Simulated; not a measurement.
Isolated molecules relaxed with PBE0-D4/def2-TZVP; ΔE leaves out vibrations. CCSD(T)/CBS adds triple-zeta CCSD(T) − MP2 to the extrapolated MP2 energy (def2 sets, frozen cores). Functionals use def2-TZVPP. Each species was taken in one conformer, which may not be the lowest.

Consider the substitution at a C–O bond: `COC(=O)O` + `[NH2][Al]([Cl])[Cl]` → `C[NH][Al]([Cl])[Cl]` + `O=C(O)O`.

Task: Is it downhill or uphill in electronic energy at CCSD(T)/CBS, and by how much? (Best estimate.)

Result: The calculation gave: Nearly level: ΔE = 0.0 kcal/mol.

Task: What do these levels give: B97M-V, revPBE, PBE0, CCSD(T)/def2-SVP, HF/def2-TZVPP, CCSD(T)/def2-TZVPP? (An estimate is asked.)

Result: The calculation gave: B97M-V 0.4, revPBE -0.8, PBE0 -0.8, CCSD(T)/def2-SVP -1.7, HF/def2-TZVPP 1.3, CCSD(T)/def2-TZVPP -0.1 kcal/mol.

Largest T1 diagnostic among the species: 0.014.

At CCSD(T), def2-SVP lies −1.7 kcal/mol from the extrapolated value and def2-TZVPP −0.1 kcal/mol. In def2-TZVPP, CCSD(T) changes the Hartree–Fock value by −1.3 kcal/mol (the triples alone add −0.0 kcal/mol) and MP2 changes it by −1.8 kcal/mol.

Wall times of runs on species here (6 to 9 atoms): CCSD(T)/def2-SVP single point (4 runs), 1.2 to 2.6 s each; PBE0-D4/def2-TZVP vibrational analysis (4 runs), 41 s to 1.8 min each. They ran on 2 to 4 threads of AMD EPYC 9R14 or Arm Neoverse V2 (where recorded). Some hosts were shared, and the program was a development build.
